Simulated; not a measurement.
Reactions of C$_{2}$H$_{9}$BGaOSb, SMILES `CB[CH2][SbH][GaH][OH]`.

Program: an electronic-structure code. Geometries: PBE0-D4/def2-TZVP. ΔE: electronic, gas phase. CBS: MP2 limit from def2 TZ/QZ plus the TZ coupled-cluster correction, frozen cores. This one scheme is used for every species, atoms too. No spin–orbit coupling; open shells (•) take unrestricted orbitals. Spin–orbit coupling would lower the free atoms: a little for B, C, O; clearly for Ga. Elements past krypton have def2 core potentials. Bonds to Br, Ga, In, Sb, Se are less sure, by a few kJ/mol each and by 10 to 20 or more in all where they break to atoms, as the def2 sets lack core-valence functions. Scalar relativity is left out up to krypton. Each species was taken in one conformer, which may not be the lowest. Close contacts that the SMILES don't draw, and that count in the energies: H···Ga 2.02 Å in `CB[CH2][SbH][GaH][OH]`.

(1) Order these by ΔE at CCSD(T)/CBS, lowest first. (Estimate.)
A. `CB[CH2][SbH][GaH][OH]` + H₂ → `CB[CH2][SbH2]` + `[OH][GaH2]`
B. `CB[CH2][SbH][GaH][OH]` + H₂Se → `[OH][GaH][SeH]` + `CB[CH2][SbH2]`
C. `CB[CH2][SbH][GaH][OH]` + `[NH2][InH2]` → `[OH][GaH][NH][InH2]` + `CB[CH2][SbH2]`
D. `CB[CH2][SbH][GaH][OH]` → B• + 2 C• + Ga• + 9 H• + O• + Sb•
E. `CB[CH2][SbH][GaH][OH]` + HBr → `[OH][GaH][Br]` + `CB[CH2][SbH2]`
F. `CB[CH2][SbH][GaH][OH]` + H₂S → `[OH][GaH][SH]` + `CB[CH2][SbH2]`

Largest T1 diagnostic: 0.016, for `[NH2][InH2]`.

Results:

(1) E (-32.8 kJ/mol), B (-4.4 kJ/mol), F (+9.1 kJ/mol), C (+42.5 kJ/mol), A (+88.0 kJ/mol), D (+5141.2 kJ/mol).

Wall-clock times of runs on species here (2 to 15 atoms): PBE0-D4/def2-TZVP relaxation (12 runs), 0.15 to 63 s each on 2 to 4 threads, plus one NVIDIA H100 GPU for one of the runs; PBE0-D4/def2-TZVP vibrational analysis (10 runs), 0.15 s to 3 min each on 2 to 4 threads. They ran on various AMD EPYC, Arm Neoverse and Intel Xeon processors (where recorded). Some hosts and some GPUs were shared, so the times are rough. The program was a development build.
